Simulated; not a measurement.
Zero-point energy: PBE against PBE0 for 16 heavy main-group (beyond krypton) species (kcal/mol; each level at its own relaxed geometries; where no basis is named, def2-TZVP with def2 ECPs; DFT functionals carry a dispersion term only where D3 is named).

```csv
species,quantity,PBE,PBE0,PBE − PBE0
"SbF3, singlet",harmonic zero-point energy,3.45,3.71,-0.26
"InF3, singlet",harmonic zero-point energy,3.03,3.24,-0.21
"SbCl3, singlet",harmonic zero-point energy,2.00,2.13,-0.13
"SiI4, singlet",harmonic zero-point energy,2.44,2.57,-0.13
"BI3, singlet",harmonic zero-point energy,2.97,3.10,-0.13
"SnBr4, singlet",harmonic zero-point energy,1.92,2.05,-0.13
"InCl3, singlet",harmonic zero-point energy,1.93,2.04,-0.11
"[I3Si]+, singlet",harmonic zero-point energy,2.07,2.17,-0.11
"tetraantimony, singlet",harmonic zero-point energy,1.46,1.55,-0.09
"AlI3, singlet",harmonic zero-point energy,1.78,1.85,-0.07
"SnCl2, singlet",harmonic zero-point energy,1.11,1.17,-0.06
"[AlI2]+, singlet",harmonic zero-point energy,1.31,1.36,-0.05
"PbCl2, singlet",harmonic zero-point energy,0.99,1.04,-0.05
"SnBr2, singlet",harmonic zero-point energy,0.76,0.80,-0.04
"GeI2, singlet",harmonic zero-point energy,0.74,0.78,-0.04
"SnI2, singlet",harmonic zero-point energy,0.60,0.63,-0.03
```

Over these rows PBE lies above PBE0 in 0 and below it in 16. Mean signed difference -0.10 kcal/mol (median -0.10), mean absolute 0.10 kcal/mol. Range: -0.26 (SbF3, singlet) to -0.03 (SnI2, singlet); the mean absolute value is 5.3 % of the mean PBE0 value.

PBE0 is itself an approximate functional, so these are differences between two approximations. How the rows were picked: each rests on the lowest structure that PBE0 found for a species, here main-group singlets alone, and only if it has the bonds drawn (isomer and cluster sets apart). 17 such values of this class stand on points that pass the checks (modes over 15 cm⁻¹, clear bonding, no singlet with degenerate open orbitals and, where defined, T1 under 0.022 for singlets or 0.03 for open shells and <S²> within 0.1 of the pure value); species with a large T1 in CCSD(T) are not taken. For 17 of them PBE reaches like points (same bonds, angles within 12°, torsions within 30°, angle sums at three-coordinate atoms within 8°) that pass too. These 16, one a species, are a random draw from those not tabulated elsewhere. Differences are taken before rounding.

[AlI2]+, singlet, SnCl2, singlet, [I3Si]+, singlet, PbCl2, singlet, SnI2, singlet: Spin–orbit coupling is left out, which matters for heavy atoms.
